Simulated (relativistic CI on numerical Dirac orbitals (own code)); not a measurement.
**Calculated levels, Lr³³⁺**

These numbers are calculated, not measured: Dirac-Coulomb-Breit CI, separate exchange-only KLI orbitals for each configuration, a model potential for QED, unscaled Slater integrals (own radial code, finite nucleus).

Configuration list (outside the closed core [Kr] 4d10 4f14): 5s2 5p6 5d2, 5s2 5p6 5d 5f, 5s2 5p5 5d3, 5s2 5p6 5d 5g, 5s2 5p6 5d 6s, 5s2 5p5 5d2 5f, 5s 5p6 5d3, 5s2 5p6 5f 6s, 5s2 5p6 5d 6p, 5s2 5p5 5d2 5g, 5s 5p6 5d2 5f, 5s2 5p6 5f2, 5s2 5p5 5f3, 5s2 5p6 6s2, 5s2 5p5 5f 6s2. Double excitations out of closed p, d and f shells are left out; levels of such configurations are missing from the list, as are those of other unlisted configurations, and high levels can miss mixing partners. These lack a partner that the ground configuration has and come out too high: 5s2 5p5 5d2 5g, 5s 5p6 5d2 5f.

The lowest level is 5s2 5p6 5d2 3F_2, with 72 % of that term; Hund's rules for 5s2 5p6 5d2 give 3F with J = 2, in agreement.

```
No.  Configuration  Term  J  E (cm⁻¹)    %    Next component (%)  Landé g
  1    5s2 5p6 5d2    3F  2         0   72                 24 1D    0.771
  2    5s2 5p6 5d2    3P  0     52261   69                 30 1S         
  3    5s2 5p6 5d2    3F  3    185307   99   1 5s2 5p5 5d2 5f 3F    1.080
  4    5s2 5p6 5d2    3P  2    208307   50                 29 1D    1.175
  5    5s2 5p6 5d2    3P  1    216394   99   1 5s2 5p5 5d2 5f 3P    1.498
  6    5s2 5p6 5d2    1G  4    217481   71                 28 3F    1.068
  7    5s2 5p6 5d2    3F  4    389588   71                 28 1G    1.176
  8    5s2 5p6 5d2    1D  2    407622   47                 46 3P    1.211
  9    5s2 5p6 5d2    1S  0    466409   69                 30 3P         
 10    5p5 5d3(2D)   3D°  2   1098831   27                20 5F°    1.106
 11    5p5 5d3(4F)   5D°  1   1111757   28                21 3P°    1.014
 12    5p5 5d3(4F)   5D°  0   1119808   50                44 3P°         
 13    5p5 5d3(2D)   3F°  3   1129921   25                17 3G°    1.070
 14    5p5 5d3(4F)   5F°  3   1257614   37                26 5D°    1.293
 15    5p5 5d3(4P)   5S°  2   1272096   30                22 3P°    1.580
 16    5p5 5d3(4F)   5G°  4   1274496   31                25 5F°    1.202
 17    5p5 5d3(2G)   3F°  2   1287616   38                37 5D°    1.062
 18    5p5 5d3(4F)   5D°  1   1291663   40                35 3D°    0.983
 19    5p5 5d3(2F)   3G°  5   1297349   32                31 3H°    1.157
 20    5p5 5d3(4P)   3P°  0   1299008   40                37 5D°         
 21    5p5 5d3(4F)   3G°  3   1299975   44                26 3F°    1.017
 22    5p5 5d3(2G)   3F°  4   1300845   31                18 3H°    1.106
 23    5p5 5d3(2G)   3H°  6   1303113   44                24 3I°    1.120
 24    5p5 5d3(4F)   3G°  4   1321532   32                22 3F°    1.103
 25    5p5 5d3(4P)   3D°  2   1324833   32                24 1D°    1.203
 26    5p5 5d3(2P)   3S°  1   1325082   33                27 3P°    1.630
 27    5p5 5d3(4F)   3G°  3   1327999   26                20 3F°    1.159
 28    5p5 5d3(2G)   3G°  5   1347992   32                30 1H°    1.080
 29    5p5 5d3(2D)   3F°  4   1363606   34                24 5D°    1.210
 30    5p5 5d3(2D)   3P°  2   1373908   34                20 3D°    1.257
 31    5p5 5d3(2H)   3G°  3   1379184   53                18 1F°    0.860
 32    5p5 5d3(2D)   3D°  3   1402989   41                16 3F°    1.228
 33    5p5 5d3(2G)   3F°  2   1410520   41                18 1D°    0.832
 34    5p5 5d3(4P)   3D°  1   1437664   33                20 3P°    0.814
 35    5p5 5d3(4F)   5F°  4   1449873   26                25 5D°    1.252
 36    5p5 5d3(2F)   3D°  1   1456046   41                21 1P°    0.861
 37    5p5 5d3(2D)   3D°  2   1462724   30                22 3F°    1.272
 38    5p5 5d3(4F)   5G°  5   1465443   39                24 5F°    1.219
 39    5p5 5d3(4F)   5G°  6   1478198   51                25 3I°    1.187
 40    5p5 5d3(4P)   5D°  3   1488580   21                20 3G°    1.176
 41    5p5 5d3(2P)   3D°  2   1488940   33                12 3P°    1.286
 42    5p5 5d3(2D)   3P°  1   1492259   62                17 5D°    1.467
 43    5p5 5d3(4F)   3G°  4   1494163   33                22 3F°    1.167
 44    5p5 5d3(2H)   3I°  7   1497374  100                          1.140
 45    5p5 5d3(4F)   3G°  5   1497785   36                33 3H°    1.158
 46    5p5 5d3(2D)   3D°  3   1502553   51                16 3F°    1.251
 47    5p5 5d3(2D)   3F°  4   1504784   43                27 3G°    1.140
 48    5p5 5d3(2F)   3G°  5   1517147   59                17 1H°    1.136
 49    5p5 5d3(2F)   3F°  3   1519285   37                30 3D°    1.256
 50    5p5 5d3(2F)   1G°  4   1524773   39                22 3F°    1.156
 51    5p5 5d3(2H)   3H°  6   1530515   68                26 1I°    1.113
 52    5p5 5d3(4P)   3D°  1   1531355   58                15 1P°    0.811
 53    5p5 5d3(2D)   3P°  0   1534199   79                18 5D°         
 54    5p5 5d3(2F)   1D°  2   1543960   40                37 3F°    0.981
 55  5s2 5p6 5d 5f   3H°  4   1552016   53                18 1G°    0.918
 56    5p5 5d3(4F)   3G°  3   1560183   23                18 3F°    1.165
 57    5p5 5d3(2D)   3F°  4   1570121   44                27 3G°    1.119
 58    5p5 5d3(2D)   3P°  2   1577560   24                20 1D°    1.289
 59    5p5 5d3(2H)   3G°  5   1583629   39                35 1H°    1.085
 60    5p5 5d3(2D)   3P°  1   1588291   41                30 3D°    1.157
 61    5p5 5d3(2D)   3F°  3   1601309   37                29 1F°    1.086
 62    5p5 5d3(2F)   3D°  2   1607503   37                19 3F°    1.057
 63    5p5 5d3(2G)   3F°  3   1614299   30                19 1F°    1.057
 64    5p5 5d3(2D)   3D°  2   1614892   42                17 1D°    1.069
 65  5s2 5p6 5d 5f   3F°  2   1621101   26    23 5s2 5p5 5d3 3D°    0.979
 66    5p5 5d3(2D)   3P°  1   1623037   39                30 3D°    1.095
 67    5p5 5d3(2D)   3P°  0   1630458   68  18 5s2 5p6 5d 5f 3P°         
 68  5s2 5p6 5d 5f   3H°  4   1632613   32    15 5s2 5p5 5d3 1G°    1.003
 69  5s2 5p6 5d 5f   3F°  2   1661431   32    26 5s2 5p5 5d3 3D°    0.986
 70    5p5 5d3(4P)   3S°  1   1663066   29                20 3D°    1.466
```

Energies count from the lowest computed level; ° marks odd parity. Percentages are summed over parent terms; the parents shown are those of the largest component, closed shells are left out there.

The mean weight of the leading LS term, summed over parents, in these 70 levels is 44 %, and that of the leading jj configuration (from the same eigenvectors) 91 %, so jj coupling describes them better and the LS labels are nominal.

At this charge energies of transitions that change n are usually good to better than 1 %, and those within a shell (Δn = 0) to a few per cent. Terms inside the open d or f shell come out 10 to 20 % too wide with unscaled integrals.

LS names give the leading component of a level, which can be under half, so a name can repeat, a term be missing and a line seem to break the LS rules.

Time and hardware: the run behind this took 1.3 s on one thread of Intel Xeon 6975P-C (Granite Rapids). The host was shared, so the time is rough.
